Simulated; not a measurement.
Results of a calculation; reference values are marked as such.
H, configuration 1s1.

Level of theory: scalar-relativistic Kohn-Sham, r2SCAN, spin-unpolarised, spherical densities, finite nucleus; meta-GGA in the generalised Kohn-Sham scheme; Gaussian nuclear charge, rms radius 0.8783 fm; without spin polarisation the odd electron is poorly described (a radial shooting solver on a logarithmic mesh with Libxc functionals).

Energy parts (eV):
part                   energy
total                 -12.323
kinetic                12.003
electron-nucleus      -25.540
Hartree                 7.867
exchange-correlation   -6.653

Orbitals (lengths in bohr, moments of r in powers of bohr):
| orbital | occ. | eigenvalue (eV) | <1/r> | <r^2> |
|---|---|---|---|---|
| 1s | 1 | -6.6505 | 0.9386 | 3.627 |

The highest occupied level is 1s at -6.650 eV. The electron density at the nucleus is 0.2837 e/bohr^3 (large components only). The density falls to 0.001 e/bohr^3 at r = 3.00 bohr. Summed over all electrons, <r^2> = 3.627 bohr^2, which gives a Langevin (diamagnetic) susceptibility term of -2.87 x 10^-6 cm^3/mol. For comparison, the ionisation energy in NIST's Atomic Spectra Database is 13.598 eV (theoretical). In exact Kohn-Sham theory the highest level is minus the ionisation energy, but local and semilocal functionals leave it too shallow, through self-interaction and a potential that decays too fast; potentials with the right tail come closer.

Timing: the run behind this took 0.05 s of wall time on one thread (processor not recorded).
